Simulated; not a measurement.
Results of a calculation; reference values are marked as such.
All-electron atom: a nucleus of charge 87.8 with 86 electrons in [Rn].

Level of theory: Dirac Kohn-Sham, PBEsol, spin-unpolarised, spherical densities, point nucleus (a radial shooting solver on a logarithmic mesh with Libxc functionals).

Energy parts (hartree):
total: -24898.0377
kinetic: 29832.9558
electron-nucleus: -63667.5443
Hartree: 9369.8801
exchange-correlation: -433.3293

Orbitals (lengths in bohr, moments of r in powers of bohr):
| orbital | occ. | eigenvalue (hartree) | <1/r> | <r> |
|---|---|---|---|---|
| 1s1/2 | 2 | -3801.102 | 113.3 | 0.01460 |
| 2s1/2 | 2 | -697.5119 | 28.36 | 0.06063 |
| 2p1/2 | 2 | -671.4689 | 28.27 | 0.04939 |
| 2p3/2 | 4 | -559.7088 | 21.59 | 0.05906 |
| 3s1/2 | 2 | -173.0799 | 10.36 | 0.1577 |
| 3p1/2 | 2 | -161.2876 | 10.26 | 0.1486 |
| 3p3/2 | 4 | -135.8645 | 8.496 | 0.1660 |
| 3d3/2 | 4 | -116.9132 | 8.400 | 0.1436 |
| 3d5/2 | 6 | -111.6373 | 8.029 | 0.1488 |
| 4s1/2 | 2 | -42.62229 | 4.425 | 0.3449 |
| 4p1/2 | 2 | -37.39643 | 4.313 | 0.3443 |
| 4p3/2 | 4 | -30.92877 | 3.705 | 0.3800 |
| 4d3/2 | 4 | -22.52534 | 3.519 | 0.3794 |
| 4d5/2 | 6 | -21.32408 | 3.389 | 0.3904 |
| 4f5/2 | 6 | -10.32316 | 3.098 | 0.3869 |
| 4f7/2 | 8 | -10.02528 | 3.049 | 0.3926 |
| 5s1/2 | 2 | -9.11378 | 1.919 | 0.7357 |
| 5p1/2 | 2 | -7.17584 | 1.804 | 0.7720 |
| 5p3/2 | 4 | -5.75999 | 1.581 | 0.8539 |
| 5d3/2 | 4 | -2.95862 | 1.342 | 0.9864 |
| 5d5/2 | 6 | -2.75869 | 1.294 | 1.018 |
| 6s1/2 | 2 | -1.62628 | 0.7787 | 1.689 |
| 6p1/2 | 2 | -1.11710 | 0.6762 | 1.922 |
| 6p3/2 | 4 | -0.91247 | 0.5908 | 2.163 |

The highest occupied level is 6p3/2 at -24.829 eV. Summed over all electrons, <r^2> = 59.02 bohr^2, which gives a Langevin (diamagnetic) susceptibility term of -46.7 x 10^-6 cm^3/mol.

The run behind this took 0.22 s of wall time on one thread (processor not recorded).
